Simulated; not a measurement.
Q: Name a neutral molecule of C, N, O, Sn and H with HOMO energy (PBE0/def2-TZVPP) between -7.10 and -6.80 eV and HOMO energy (ωB97M-V/def2-TZVPP) between -9.60 and -9.30 eV (PBE0-D4/def2-TZVP geometry).

A: `C[O][Sn]([NH]C(C)C)([O]C)[O]C` (-7.05 eV, -9.41 eV). Other molecules can fit too; these were computed, each in one conformer that needn't be the lowest.

Wall times of runs on this molecule (28 atoms): PBE0-D4/def2-TZVPP single point, 2.2 s; PBE0-D4/def2-TZVP relaxation, 19 s. They ran on one NVIDIA H100 GPU, with 11 threads (processor not recorded). The program was a development build.
